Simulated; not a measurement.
The same path of C$_{2}$H$_{8}$AlNO (13 atoms, charge 0, multiplicity 1) was run 3 times with different band settings. The coordinate that changes most is the dihedral H8–C1–N2–Al5.

All numbers below come from RHF/6-31G*.

Relaxed end points:

```xyz
13
Properties=species:S:1:pos:R:3
C -1.424 0.483 -0.001
N -0.271 -0.223 0.558
C 0.810 -0.734 -0.428
O 0.433 -0.615 -1.753
Al 1.541 0.676 0.723
H -1.087 1.281 -0.644
H -2.000 0.909 0.811
H -2.064 -0.175 -0.579
H -0.573 -0.938 1.192
H 0.997 -1.765 -0.154
H -0.139 -1.328 -2.005
H 2.348 0.198 2.007
H 1.449 2.198 0.288
```

```xyz
13
Properties=species:S:1:pos:R:3
C -1.461 0.233 -0.270
N -0.329 -0.420 0.388
C 1.029 -0.436 -0.359
O 0.934 0.015 -1.662
Al 1.151 0.659 1.264
H -1.793 -0.313 -1.146
H -1.180 1.229 -0.576
H -2.282 0.303 0.433
H -0.593 -1.330 0.714
H 1.379 -1.461 -0.312
H 0.609 -0.669 -2.233
H 1.742 -0.051 2.558
H 0.814 2.208 1.215
```

Common settings: movable images 9; climbing image yes; spring 5.0 eV/Å²; optimiser quadratic models (default); force threshold 0.03 eV/Å; end points relaxed.

| run | start path | iteration limit |
| --- | --- | --- |
| 1 | IDPP | 40 |
| 2 | straight line | 47 |
| 3 | straight line | 60 |

(1) What does each run give, and how far can it be trusted?

Results:

(1) Run 1: converged after 7 iterations, highest image 0.123 eV above the first end. A vibrational analysis at the climbing image gives one clearly imaginary mode, 226i cm⁻¹: a first-order saddle point.
Run 2: converged after 11 iterations, highest image 0.123 eV above the first end. Another band between the same ends (9 images) ends at a top of the same energy, where a vibrational analysis finds 1 clearly imaginary mode.
Run 3: converged after 11 iterations, highest image 0.123 eV above the first end. Another band between the same ends (9 images) ends at a top of the same energy, where a vibrational analysis finds 1 clearly imaginary mode.

Time and hardware: 6 timed runs behind this took 69 s to 3.8 min of wall time each (median 2.4 min), on one thread of Arm Neoverse V2. Launch command: `dft run input.yaml --threads 1 --pin off --max-ram 2048MiB --backend cpu --events-out ev --progress --plain --runs-dir out`. The hosts were shared, and the program was a development build.
